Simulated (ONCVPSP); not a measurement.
**Which change was made? (U, ONCV)**

- Element: uranium
- Generator: ONCVPSP 4.0.1
- Type: optimised norm-conserving Vanderbilt (ONCV)
- Functional: LDA (Perdew-Wang 92)
- Relativity: scalar-relativistic
- Frozen core: [Xe] 4f14 5d10
- Valence charge: 14
- Reference configuration: 5f3 6s2 6p6 6d1 7s2
- Partial waves: 6s+7s: rc 1.85 bohr, ncon 4, nbas 8, qcut 5.1 1/bohr, 2 projectors; 6p: rc 2.55 bohr, ncon 4, nbas 9, qcut 4.8 1/bohr, 2 projectors, debl 3.9 Ha; 6d: rc 3.80 bohr, ncon 4, nbas 8, qcut 4.4 1/bohr, 2 projectors, debl 3.8 Ha; 5f: rc 1.60 bohr, ncon 4, nbas 8, qcut 9.5 1/bohr, 2 projectors, debl 2 Ha
- Local potential: polynomial inside 1.50 bohr (lpopt 5, dvloc0 0 Ha)
- Core correction: Teter function, fcfact 1.5, rcfact 1.75

Cutoffs, loose and tight: the cutoffs (Ha) at which the residual kinetic energy of the hardest occupied pseudo-wave falls to 1 and 0.1 mHa per electron. They do not see the model core or the augmentation charge, which bear on the density cutoff. Test errors are all-electron minus pseudo excitation energies from the reference, over the configurations 5f3 6s2 6p6 6d1 7s1; 5f3 6s2 6p6 6d1 7s0; 5f3 6s2 6p6 6d0 7s0; 5f2 6s2 6p6 6d2 7s2; variants that change the core or the reference have their own tests. The largest error is taken over the tests solved by every variant that gives reliable tests at all, those not shown here included: 5f2 6s2 6p6 6d2 7s2; 5f3 6s2 6p6 6d1 7s0; 5f3 6s2 6p6 6d1 7s1.

The base gives: outcome: generated; cutoff, loose: 38 Ha; cutoff, tight: 43 Ha; bound ghosts: s; GHOST(+) flags above zero: p, d; largest test error (meV): +39.

Q: After one change the result is: outcome: generated; cutoff, loose: 35 Ha; cutoff, tight: 39 Ha; bound ghosts: none; GHOST(+) flags above zero: s, p, d; largest test error (meV): -78. Which change was it?
A. all radii but the core radius scaled by about 1.33 (s 2.46, p 3.38, d 5.04, f 2.12 bohr); local potential polynomial inside 1.98 bohr (lpopt 5, dvloc0 0 Ha)
B. all radii but the core radius scaled by about 1.13 (s 2.08, p 2.88, d 4.28, f 1.80 bohr); local potential polynomial inside 1.68 bohr (lpopt 5, dvloc0 0 Ha)
C. all radii but the core radius scaled by about 0.95 (s 1.76, p 2.42, d 3.62, f 1.52 bohr); local potential polynomial inside 1.42 bohr (lpopt 5, dvloc0 0 Ha)

A: B. The others give: all radii but the core radius scaled by about 1.33 (s 2.46, p 3.38, d 5.04, f 2.12 bohr); local potential polynomial inside 1.98 bohr (lpopt 5, dvloc0 0 Ha) → outcome: generated, projector energies reset by the program; cutoff, loose: 31 Ha; cutoff, tight: 35 Ha; bound ghosts: none; GHOST(+) flags above zero: d; largest test error (meV): -60 | all radii but the core radius scaled by about 0.95 (s 1.76, p 2.42, d 3.62, f 1.52 bohr); local potential polynomial inside 1.42 bohr (lpopt 5, dvloc0 0 Ha) → outcome: failed: ERROR pspot: first pseudo wave function has node, program will stop.

Timing: 4 timed runs behind this (1 unconverged or failed) lasted 0.31 to 8.4 s of wall time each, on one thread (processor not recorded).
